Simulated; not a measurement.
Wavefunction ladder for C2H2F4O (`FCOC(F)(F)F`)

| atom | x (Å) | y (Å) | z (Å) |
| --- | --- | --- | --- |
| F1 | 1.4711 | -1.1671 | -0.7449 |
| C2 | 1.0339 | 0.1106 | -0.5940 |
| O3 | -0.3607 | 0.1576 | -0.6767 |
| C4 | -1.0475 | -0.0315 | 0.4712 |
| F5 | -0.7871 | 0.9273 | 1.3684 |
| F6 | -2.3334 | 0.0038 | 0.1812 |
| F7 | -0.7667 | -1.1952 | 1.0539 |
| H8 | 1.3869 | 0.4879 | 0.3687 |
| H9 | 1.4035 | 0.7065 | -1.4277 |

The species carries charge 0 and has multiplicity 1. The geometry is a stationary point of PBE0-D4/def2-TZVP. It is one conformer, not always the lowest. Frozen core, restricted reference. CBS rows extrapolate triple and quadruple zeta; past MP2 they add the triple-zeta difference.

```json
{"basis": "def2-SVP", "HF (Eh)": "-549.09362", "MP2 corr.": "-1.17403", "CCSD corr.": "-1.20004", "(T)": "?", "CCSD(T) total": "?"}
{"basis": "def2-TZVPP", "HF (Eh)": "-549.77370", "MP2 corr.": "-1.54170", "CCSD corr.": "?", "(T)": "-0.05111", "CCSD(T) total": "?"}
{"basis": "def2-QZVPP", "HF (Eh)": "?", "MP2 corr.": "-1.67893", "CCSD corr.": "–", "(T)": "–", "CCSD(T) total": "–"}
{"basis": "CBS(def2)", "HF (Eh)": "-549.80082", "MP2 corr.": "?", "CCSD corr.": "-1.79265", "(T)": "as TZ", "CCSD(T) total": "?"}
```

Question: Fill in the withheld values. (An estimate is asked.)

Answer: the program gave: def2-SVP (T): -0.02488; def2-SVP CCSD(T) total: -550.31854; def2-TZVPP CCSD corr.: -1.55376; def2-TZVPP CCSD(T) total: -551.37857; def2-QZVPP HF (Eh): -549.79753; CBS(def2) MP2 corr.: -1.78059; CBS(def2) CCSD(T) total: -551.64458.

Wall times of runs on this molecule (9 atoms): PBE0-D4/def2-SVP single point, 1.1 s; PBE0-D4/def2-TZVPP single point, 2.6 s; CCSD(T)/def2-SVP single point, 11 s; MP2/def2-QZVPP single point, 21 s; PBE0-D4/def2-TZVP vibrational analysis, 2.3 min; CCSD(T)/def2-TZVPP single point, 5 min. They ran on 4 threads of Arm Neoverse V1. The hosts were shared with other jobs. The program was a development build.
